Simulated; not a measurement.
Computed with an electronic-structure code on PBE0-D4/def2-TZVP structures; ΔE is electronic, products minus reactants. CCSD(T)/CBS adds triple-zeta CCSD(T) − MP2 to the extrapolated MP2 energy (def2 sets, frozen cores). This one scheme is used for every species. DFT in def2-TZVPP. One conformer a species, not always the lowest.

Consider the adduct formation: CH₃OH + `[F][Al]([F])[F]` → `C[OH+][Al-]([F])([F])[F]`.

```
             level  ΔE (kcal/mol)
              BLYP          -29.0
           LC-ωPBE          -34.2
       HF/def2-SVP          -39.5
CCSD(T)/def2-TZVPP          -35.2
```

**Question.** What does CCSD(T)/CBS give? (Best estimate.)

**Answer.** Computed: -35.6 kcal/mol. The listed levels differ from it by 6.6, 1.4, -3.9, 0.4 kcal/mol.

Largest T1 diagnostic among the species: 0.013.

From r2SCAN to r2SCAN0 (25 % exact exchange), in def2-TZVPP and without D4, ΔE moves by −0.9 kcal/mol. At CCSD(T), def2-SVP lies −4.4 kcal/mol from the extrapolated value and def2-TZVPP +0.4 kcal/mol. The D4 term adds −2.8 kcal/mol with B3LYP and −1.5 kcal/mol with PBE0; it sums over pairs of atoms, weighted by their polarisabilities, and B3LYP, whose exchange is more repulsive, gets the larger term.

B3LYP here is the variant with VWN-RPA as its local correlation; programs differ in this.

CCSD(T)/CBS has its own doubt, a few kJ/mol and more with outer-core shells, so smaller differences from it don't rank the levels.

Wall times of runs on species here (4 to 10 atoms): CCSD(T)/def2-SVP single point (3 runs), 0.35 to 7.5 s each; PBE0-D4/def2-TZVP vibrational analysis (2 runs), 29 s to 2.5 min each. They ran on 2 to 4 threads of AMD EPYC 9R45 or Arm Neoverse V2 (where recorded). Some hosts were shared, so the times are rough. The program was a development build.
